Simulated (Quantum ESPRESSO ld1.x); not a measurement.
One sound ld1.x (Quantum ESPRESSO 7.5) input for the plutonium ion Pu+ gives E = -29570.821 hartree in 37 iterations:

```
 &input
    zed=94.0,
    iswitch=1,
    rel=1,
    dft='PBE',
    config='[Rn] 5f6 7s1',
    prefix='ld1',
    max_out_wfc=37,
    file_charge='ld1.rho',
 /
```

Changed or added lines, one case at a time, and what came of them:

- config='[Rn] 5f6 7s': refused. The program stops in el_config with "no occupancy field?": each term needs its occupation.
- ecut=1: refused. The program stops in ld1_readin with "reading input namelist": the namelist holds a keyword that &input does not know.
- rel=2 cau_fact=60.88: crashed. The program stops in dirsol with "no classical turning point found": with c below Z the Dirac equation of a point nucleus has no 1s solution.
- dx=0.002: refused. The program stops in do_mesh with "ndmx is too small": the mesh holds 3500 points at most, so dx, xmin and rmax must fit that.
- rmax=5000.0: harmless. The energy moves by less than 1e-5 hartree against the default mesh (-29570.821 hartree).
- xmin=-2.0: silently wrong. The mesh starts too far from the nucleus; the run ends without a warning, but the energy is off by +1.417e+04 hartree against the default mesh.
- relpert=.true.: refused. The program stops in ld1_readin with "perturbative SO-splitting for AE calculations with rel=0 only": the perturbative correction needs rel = 0.
